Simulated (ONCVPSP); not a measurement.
F (Z = 9) ONCV: all-electron and pseudo phase curves

| Item | Value |
| --- | --- |
| Element | F (Z = 9) |
| Generator | ONCVPSP 4.0.1 |
| Type | optimised norm-conserving Vanderbilt (ONCV) |
| Functional | LDA (Perdew-Wang 92) |
| Relativity | scalar-relativistic |
| Frozen core | [He] |
| Valence charge | 7 |
| Reference configuration | 2s2 2p5 |
| Partial waves | 2s: rc 0.65 bohr, ncon 4, nbas 8, qcut 12.4 1/bohr, 2 projectors, debl 0.8 Ha; 2p: rc 1.05 bohr, ncon 4, nbas 8, qcut 16.6 1/bohr, 3 projectors, debl 3.1 Ha; d scattering state at 0.15 Ha: rc 0.85 bohr, ncon 4, nbas 8, qcut 9.8 1/bohr, 2 projectors, debl 1.8 Ha |
| Local potential | polynomial inside 0.65 bohr (lpopt 5, dvloc0 0 Ha) |
| Core correction | Teter function, fcfact 5.25, rcfact 1.1 |

In the s channel the program set the typed energies aside and used -1.090, 0.250 Ha.

The phase is arctan(r·R′/R) of the radial function R(r), unwrapped; energies in Ha, scanned from -3 to 5 Ha. A pole is an energy at which the radial function vanishes at the test radius. The pseudo phase is shifted by a multiple of π to meet the all-electron one at the reference energy, and phase errors are pseudo minus all-electron; the curves can meet again beyond the range given. Levels narrower than the energy grid can be missing from the lists of poles.

```json
{"channel": "s", "radius (bohr)": "0.66", "reference energy (Ha)": "-1.09", "poles, all-electron": "none", "poles, pseudo": "none", "unbroken range about the reference energy with phases within 0.05 rad": "the whole range", "phase error 1 Ha above the reference energy (rad)": "+0.000"}
{"channel": "p", "radius (bohr)": "1.06", "reference energy (Ha)": "-0.42", "poles, all-electron": "1.69", "poles, pseudo": "1.69", "unbroken range about the reference energy with phases within 0.05 rad": "the whole range", "phase error 1 Ha above the reference energy (rad)": "-0.000"}
{"channel": "d", "radius (bohr)": "0.86", "reference energy (Ha)": "0.15", "poles, all-electron": "none", "poles, pseudo": "none", "unbroken range about the reference energy with phases within 0.05 rad": "the whole range", "phase error 1 Ha above the reference energy (rad)": "+0.000"}
```

Phases in the s channel:

```
E (Ha)  all-electron  pseudo
 -2.98        -0.094  -0.094
 -2.76        -0.151  -0.151
 -2.54        -0.207  -0.207
 -2.32        -0.263  -0.263
 -2.10        -0.319  -0.319
 -1.88        -0.373  -0.373
 -1.66        -0.427  -0.427
 -1.44        -0.478  -0.478
 -1.22        -0.528  -0.528
 -1.00        -0.577  -0.577
 -0.78        -0.623  -0.623
 -0.56        -0.667  -0.667
 -0.34        -0.710  -0.710
 -0.12        -0.750  -0.750
  0.10        -0.788  -0.788
  0.32        -0.825  -0.825
  0.54        -0.859  -0.859
  0.76        -0.892  -0.892
  0.98        -0.923  -0.923
  1.20        -0.952  -0.952
  1.42        -0.980  -0.980
  1.64        -1.006  -1.006
  1.86        -1.031  -1.031
  2.08        -1.055  -1.055
  2.30        -1.077  -1.077
  2.52        -1.099  -1.099
  2.74        -1.119  -1.119
  2.96        -1.138  -1.138
  3.18        -1.156  -1.156
  3.40        -1.174  -1.174
  3.62        -1.190  -1.190
  3.84        -1.206  -1.206
  4.06        -1.221  -1.222
  4.28        -1.236  -1.236
  4.50        -1.250  -1.250
  4.72        -1.263  -1.263
  4.94        -1.275  -1.276
```

The ONCVPSP run behind this took 5.1 s of wall time on one thread (processor not recorded).
